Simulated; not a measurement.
# Ligand exchange: GaH2F + Sc(CH3)2(NH2) → GaH2(NH2) + Sc(CH3)2F

Gas-phase species: GaH2F `[F][GaH2]`, singlet; Sc(CH3)2(NH2), singlet; GaH2(NH2), singlet; Sc(CH3)2F, singlet. The partners trade F for NH2: Ga–F and Sc–NH2 bonds give way to Ga–NH2 and Sc–F.

Shapes, held fixed at every level: PBE0-D4/def2-TZVP. Flexible molecules stand in one conformer, not always the lowest. Programs: an electronic-structure code. Electronic energies: no zero-point or thermal term.

```csv
level,kind,ΔE (kJ/mol),less CCSD(T)/def2-TZVPP
HF/def2-SVP,Hartree–Fock,-80.5,+2.2
HF/def2-TZVPP,Hartree–Fock,-77.3,+5.4
B3LYP-D4/def2-TZVPP,global hybrid,-80.4,+2.3
wB97X-V/def2-TZVPP,range-separated hybrid,-85.2,-2.5
MP2/def2-TZVPP,perturbation theory,-83.4,-0.7
CCSD(T)/def2-SVP,coupled cluster or CI,-91.2,-8.5
CCSD/def2-SVP,coupled cluster or CI,-90.1,-7.4
CCSD(T)/def2-TZVPP,coupled cluster or CI,-82.7,0.0
```

The highest level, CCSD(T)/def2-TZVPP, gives ΔE = -82.7 kJ/mol; the levels span -91.2 to -77.3. The column of differences is taken from that level and isn't an error. No measured value is set beside it here. Relativity is left out for Ga. Outer-core shells of Ga, Sc are correlated, in sets that cover them unevenly.

Timing: 18 timed runs behind this (inputs of 4 to 12 atoms) took 0.5 s to 4.2 min of wall time each (median 5.1 s), on 2 to 4 threads of various AMD EPYC and Arm Neoverse processors (where recorded). Some hosts were shared with other jobs. The program was a development build.
